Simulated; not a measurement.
The same redistribution along the group B, Al, In.

Computed with an electronic-structure code on PBE0-D4/def2-TZVP structures; ΔE is electronic, products minus reactants. CBS: MP2 limit from def2 TZ/QZ plus the TZ coupled-cluster correction, frozen cores. This one scheme is used for every species. Functionals use def2-TZVPP. B3LYP here is the variant with VWN-RPA as its local correlation; programs differ in this. Elements past krypton have def2 core potentials. For Br, In outer-core shells are correlated without core-valence functions, which leaves a few kJ/mol of doubt a bond. Scalar relativity is left out up to krypton. Each species was taken in one conformer, which may not be the lowest.

```tsv
reaction	CCSD/CBS(def2) (kcal/mol)	MP2/CBS(def2) (kcal/mol)	ωB97X-V (kcal/mol)	B3LYP-D4 (kcal/mol)	CCSD(T)/CBS(def2) (kcal/mol)
`NB(F)S` + `C[SiH](O)Br` → `NB(F)Br` + `C[SiH](O)S`	4.7	4.5	4.7	4.5	4.5
`[NH2][Al]([F])[SH]` + `C[SiH](O)Br` → `[NH2][Al]([F])[Br]` + `C[SiH](O)S`	-3.0	-3.0	-3.1	-3.1	-3.0
`[NH2][In]([F])[SH]` + `C[SiH](O)Br` → `[NH2][In]([F])[Br]` + `C[SiH](O)S`	-0.7	0.1	-1.2	-1.0	-0.5
```

Largest T1 diagnostic: 0.015, for `[NH2][In]([F])[SH]`.

Wall times of runs on species here (6 to 10 atoms): PBE0-D4/def2-TZVPP single point (8 runs), 1.1 to 3.8 s each; PBE0-D4/def2-TZVP vibrational analysis (6 runs), 45 s to 2.5 min each. They ran on 2 to 4 threads of various AMD EPYC and Arm Neoverse processors (where recorded). Some hosts were shared with other jobs. The program was a development build.
